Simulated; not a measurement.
Reactions of C₂H₇InOS, SMILES `C[O][In]([CH3])[SH]`.

Program: an electronic-structure code. Geometries: PBE0-D4/def2-TZVP. ΔE: electronic, gas phase. CCSD(T)/CBS is the MP2 limit (def2-TZVPP, def2-QZVPP) plus CCSD(T) − MP2 in def2-TZVPP, frozen cores. Functionals use def2-TZVPP. Elements past krypton have def2 core potentials. For As, Br, In, Se outer-core shells are correlated without core-valence functions, which leaves a few kJ/mol of doubt a bond. Scalar relativity is left out up to krypton. One conformer a species, not always the lowest.

```tsv
reaction	MP2/CBS(def2) (kJ/mol)	PBE0-D4 (kJ/mol)	r2SCAN-D4 (kJ/mol)	CCSD(T)/CBS(def2) (kJ/mol)
`C[O][In]([CH3])[SH]` + `C=CC(Cl)Br` → `[CH3][In]([SH])[Br]` + `C=CC(Cl)OC`	-123	-142	-139	-128
`C[O][In]([CH3])[SH]` + `CCC(C)CC(C)C` → `C[O][In]([CH3])[CH](C)C` + `CCC(C)CS`	135	138	139	136
`C[O][In]([CH3])[SH]` + `CCCCCCl` → `C[O][In]([CH3])[Cl]` + `CCCCCS`	-43	-40	-40	-42
`C[O][In]([CH3])[SH]` + `CCSC` → `C[O][InH][CH3]` + `CSC(C)S`	147	143	146	146
`C[O][In]([CH3])[SH]` + `CO[SiH](O)S` → `C[O][In]([SH])[SH]` + `CO[SiH](C)O`	-37	-40	-41	-40
`C[O][In]([CH3])[SH]` + `CC(=O)OC(C)C` → `C[O][In]([SH])[O]C(C)C` + `CC(C)=O`	19	32	30	17
`C[O][In]([CH3])[SH]` + `NC(O)=[Se]` → `C[O][In]([CH3])[NH2]` + `OC(S)=[Se]`	119	141	136	124
`C[O][In]([CH3])[SH]` + `[F][In]([Br])[Br]` → `C[O][In]([CH3])[F]` + `[SH][In]([Br])[Br]`	-25	-22	-22	-23
`C[O][In]([CH3])[SH]` + `O[SiH2][AsH2]` → `[CH3][In]([SH])[SiH2]O` + `CO[AsH2]`	67	52	57	64
`C[O][In]([CH3])[SH]` + `CO[SiH](N)Br` → `C[O][In]([SH])[O]C` + `C[SiH](N)Br`	76	73	72	73
```

Largest T1 diagnostic: 0.017, for `OC(S)=[Se]`.

Wall times of runs on species here (4 to 26 atoms): PBE0-D4/def2-TZVPP single point (31 runs), 1.6 to 13 s each on 2 to 6 threads, plus one NVIDIA H100 GPU for 13 of the runs; PBE0-D4/def2-TZVP vibrational analysis (17 runs), 47 s to 5 min each on 2 to 4 threads, plus one NVIDIA H100 GPU for 3 of the runs. They ran on various AMD EPYC, Arm Neoverse and Intel Xeon processors (where recorded). Some hosts and some GPUs were shared with other jobs. The program was a development build.
